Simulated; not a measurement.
All-electron atom: Fr10+ in [Xe] 4f14 5d9. Calculated with a radial shooting solver on a logarithmic mesh with Libxc functionals: Dirac Kohn-Sham, LB94 model potential, spin-unpolarised, spherical densities, finite nucleus; open shells fill j = l - 1/2 first; Fermi nuclear charge, rms radius 5.6951 fm.

Unscreened Slater integrals over Kohn-Sham orbitals (cm^-1). Large and small components are both included.

integral          value
F0(5d5/2,5d5/2)  197770
F2(5d5/2,5d5/2)  105630
F4(5d5/2,5d5/2)   71975
F0(5d5/2,5d3/2)  200350
F2(5d5/2,5d3/2)  106790
G2(5d5/2,5d3/2)  106550
G4(5d5/2,5d3/2)   72602
F0(5d5/2,5p3/2)  211610
F2(5d5/2,5p3/2)  111210
G1(5d5/2,5p3/2)  139180
G3(5d5/2,5p3/2)   87761
F0(5d5/2,5p1/2)  219180
G3(5d5/2,5p1/2)   81054
F0(5d3/2,5d3/2)  203080
F2(5d3/2,5d3/2)  108210
F0(5d3/2,5p3/2)  214980
F2(5d3/2,5p3/2)  113710
G1(5d3/2,5p3/2)  143720
G3(5d3/2,5p3/2)   90655
F0(5d3/2,5p1/2)  223100
G1(5d3/2,5p1/2)  135890
F0(5p3/2,5p3/2)  229820
F2(5p3/2,5p3/2)  124120
F0(5p3/2,5p1/2)  240360
G2(5p3/2,5p1/2)  124070
F0(5p1/2,5p1/2)  253310

Cost: the run behind this needed 0.24 s of wall time on one thread (processor not recorded).
